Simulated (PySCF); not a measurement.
The aim was a calculation of singlet silylene (H2Si), singlet, geometry from GFN2-xTB with MP2/STO-3G (PySCF).

PySCF was given this input:
```python
from pyscf import gto, scf, mp

mol = gto.M(
    atom='''
Si   -0.006668   -0.002780    0.122759
H     0.047787    1.131724   -0.834069
H     0.045568   -1.092808   -0.884561
''',
    basis='sto-3g',
    charge=0,
    spin=1,
    verbose=4,
)

mf = scf.RHF(mol)
mf.kernel()

pt = mp.MP2(mf)
pt.kernel()
print('E(MP2) = %.10f' % pt.e_tot)
```

The log (banner, timings and long lists left out):

```
Traceback (most recent call last):
  File "input.py", line 3, in <module>
  File "site-packages/pyscf/gto/mole.py", line 119, in M
  File "site-packages/pyscf/gto/mole.py", line 2604, in build
  File "site-packages/pyscf/gto/mole.py", line 2392, in nelec
RuntimeError: Electron number 16 and spin 1 are not consistent
Note mol.spin = 2S = Nalpha - Nbeta, not 2S+1
```

**Question.** Why isn't this the intended calculation, and what should change?

**Answer.** spin was given the multiplicity 2S+1, but PySCF reads 2S. The program stops before any SCF cycle: `RuntimeError: Electron number 16 and spin 1 are not consistent`. Mend: spin=0.
```diff
     charge=0,
-    spin=1,
+    spin=0,
 )
```
The mended run converges to -286.69994 Eh.
